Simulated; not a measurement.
Valence configurations of neutral tennessine (all share [Rn]). All-electron calculation, Dirac Kohn-Sham, PBE, spin-unpolarised, spherical densities, point nucleus; open shells are shared between the two j in proportion to 2j + 1. Program: a radial shooting solver on a logarithmic mesh with Libxc functionals. Order these by energy: 5f14 6d9.5 7s2 7p5.5; 5f14 6d10 7s1.5 7p5.5; 5f14 6d9 7s2 7p6; 5f14 6d10 7s1 7p6; 5f14 6d10 7s2 7p5; 5f13 6d10 7s2 7p6; 5f13.5 6d10 7s2 7p5.5.

Answer. From the lowest, in eV above it: 5f14 6d10 7s2 7p5 0.000; 5f14 6d10 7s1.5 7p5.5 8.681; 5f14 6d9.5 7s2 7p5.5 11.675; 5f14 6d10 7s1 7p6 17.504; 5f14 6d9 7s2 7p6 23.904; 5f13.5 6d10 7s2 7p5.5 66.098; 5f13 6d10 7s2 7p6 134.99. A standard periodic table (an extrapolation for this element) lists [Rn] 5f14 6d10 7s2 7p5 as the ground configuration; this level of theory agrees among the configurations tried. The energies are those of spherical spin-averaged densities, not of single terms.

Cost: 7 timed runs behind this took 0.31 to 0.33 s of wall time each (median 0.32 s), on one thread (processor not recorded).
